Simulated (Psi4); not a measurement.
C3H3 (SMILES C#C[CH2-]), charge -1, singlet, geometry from GFN2-xTB (a gas-phase anion, which may not be bound at this level).

The Psi4 input:
```
memory 2 GB

molecule {
-1 1
  C    -0.00058846   -0.06735310    0.13145175
  C     0.01272709    0.42165409    1.28692893
  C    -0.00916618   -0.23508926   -1.20054090
  H     0.00817204   -0.08669387    2.25254432
  H     0.90933867   -0.33006222   -1.78374476
  H    -0.93534543   -0.29851433   -1.77583821
}

set basis aug-cc-pvdz
set freeze_core true

energy('mp2')
print_variables()
```

Q: Predict the MP2 correlation energy from MP2/aug-cc-pVDZ (Psi4).

A: -0.4236 Eh

Q: What is the computed total energy (MP2/aug-cc-pVDZ)?

A: -115.663076 Ha

A gas-phase anion may not be bound at this level; its values then depend on the basis.
